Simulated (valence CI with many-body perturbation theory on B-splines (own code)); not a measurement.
Og⁷⁹⁺ in brief

Level of theory: valence CI with perturbative core correlation (CI+MBPT): three valence electrons over a frozen Dirac-Fock core [Kr], a basis of 7 s, 7 p, 8 d, 6 f, 4 g, 1 h functions for each j, with the one-electron correlation potential Σ1, the two-electron term Σ2, the three-electron term Σ3, Breit, model QED; selected CI, second order for the rest, scaled by the run's own slope (own B-spline code, finite nucleus).

The last digits are not significant, and no measured levels were compared; by estimate large intervals hold to a few tenths of a per cent, small ones and those within an open d or f shell to about a per cent. Only levels of the ground parity were solved; by the run's estimate the other parity begins above the list, which can be wrong where configurations are misplaced. The start configuration was taken from a lighter ion of the sequence.

Levels are named by their leading jj configuration (3d3/2^4 stands for four electrons in 3d with j = 3/2), which in mixed levels can hold well under half, so a name can repeat and another be missing.

Rates and lifetimes use the calculated energies. Strong lines usually hold to 10 to 20 %, long lifetimes can be off by a factor of two.

Task: What is the ground level?

Result: (4d3/2^3) J=3/2, composition 44 % 4d3 2D + 36 % 4d3 4F + 13 % 4d3 2P, g = 0.767.

Task: How well does LS coupling describe the low levels?

Result: Among the lowest 7 levels the leading LS term, summed over configurations, holds 53 % on average. For single configurations the figures are 53 % in LS and 100 % in jj coupling. Terms mix most in the J = 3/2 level at 204.91 eV, where the leading one holds 38 %.

Task: What is the ionisation energy?

Result: 6603.8 eV.

Timing: the run behind this took 52 s on one thread of Arm Neoverse N1. The host was shared with other jobs.
